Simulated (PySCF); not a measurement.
C3H8O2, charge +1, doublet, at a GFN2-xTB geometry (a state made from the parent by changing its charge; the spin is typed, not shown lowest), atoms displaced at random by about 0.03 Å a coordinate.

PySCF was given this input:
```python
from pyscf import gto, scf, dft

mol = gto.M(
    atom='''
C     1.78236657    0.12393987    0.41400500
C     0.46051956    0.41554330   -0.11902218
O    -0.26390174    1.35083422    0.56407577
C    -0.43315084   -1.05564946   -0.15510489
O    -1.59386361   -0.84222554   -0.85501507
H     2.37538668    0.99422641    0.30434765
H     1.83803795   -0.18867913    1.39548574
H     2.23856907   -0.67761573   -0.15142111
H     0.39871359    0.67544490   -1.21779651
H     0.07708607    1.46821271    1.37835275
H     0.15223951   -1.72223377   -0.64529005
H    -0.62988812   -1.21541938    0.91338309
H    -2.31341407   -0.45350173   -0.36059609
''',
    basis='sto-3g',
    charge=1,
    spin=1,
    verbose=4,
)

mf = dft.UKS(mol)
mf.xc = 'r2scan'
mf.kernel()
g = mf.nuc_grad_method()
grad = g.kernel()
```

Question: What <S^2> does R2SCAN/STO-3G, gradient in PySCF give?

Answer: 0.752

Question: What number of basis functions does R2SCAN/STO-3G, gradient give?

Answer: 33

Question: What total energy does R2SCAN/STO-3G, gradient give?

Answer: -265.633011 Ha

Question: Predict the Mulliken (on the basis functions themselves) charges in atom order from R2SCAN/STO-3G, gradient.

Answer: C1 -0.30, C2 0.08, O3 -0.19, C4 -0.04, O5 -0.13, H6 0.15, H7 0.14, H8 0.14, H9 0.16, H10 0.34, H11 0.18, H12 0.14, H13 0.33

Question: Give the HOMO energy at the level R2SCAN/STO-3G, gradient.

Answer: -11.00 eV

Question: What nuclear repulsion energy does R2SCAN/STO-3G, gradient give?

Answer: 194.6008 Eh

These values belong to the state on which the SCF converged, which isn't shown to be the lowest.
